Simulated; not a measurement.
Species: Hs+. Configuration: [Rn] 5f14 6d5 7s2 (the NIST ground configuration).

Calculated with a radial shooting solver on a logarithmic mesh with Libxc functionals: non-relativistic Kohn-Sham, PBE, spin-polarised, spherical densities, point nucleus; open shells are filled with parallel spins first (spin-orbit coupling, left out, can overturn this in heavy ions); relativity is left out, which matters for an element this heavy.

Energy parts (hartree):
total: -37558.8341
kinetic: 37552.4787
electron-nucleus: -89034.7439
Hartree: 14489.6776
exchange-correlation: -566.2466

Orbitals (lengths in bohr, moments of r in powers of bohr; <r^-3> diverges for s and p1/2):
orbital	occ.	eigenvalue (hartree)	<r^-3>
1s up	1	-5150.839	-
1s down	1	-5150.839	-
2s up	1	-923.3093	-
2s down	1	-923.3023	-
2p up	3	-898.0940	46410
2p down	3	-898.0886	46410
3s up	1	-245.7260	-
3s down	1	-245.7234	-
3p up	3	-232.9417	10870
3p down	3	-232.9393	10870
3d up	5	-209.0436	2013
3d down	5	-209.0395	2013
4s up	1	-67.89617	-
4s down	1	-67.89232	-
4p up	3	-61.65881	3035
4p down	3	-61.65459	3035
4d up	5	-49.94149	527.3
4d down	5	-49.93623	527.3
4f up	7	-33.45347	147.6
4f down	7	-33.44848	147.6
5s up	1	-16.14830	-
5s down	1	-16.13891	-
5p up	3	-13.47643	827.0
5p down	3	-13.46716	826.5
5d up	5	-8.65051	126.7
5d down	5	-8.64044	126.7
5f up	7	-2.60836	24.97
5f down	7	-2.58898	25.16
6s up	1	-2.75686	-
6s down	1	-2.66742	-
6p up	3	-1.93383	142.6
6p down	3	-1.83198	147.1
6d up	5	-0.69279	13.23
6d down	0	-0.58166	13.05
7s up	1	-0.44187	-
7s down	1	-0.39602	-

The highest occupied level is 7s down at -10.776 eV. The configuration is held as typed, so some empty levels lie below it. The density falls to 0.001 e/bohr^3 at r = 4.67 bohr.

Cost: the run behind this took 0.31 s (wall time) on one thread (processor not recorded).
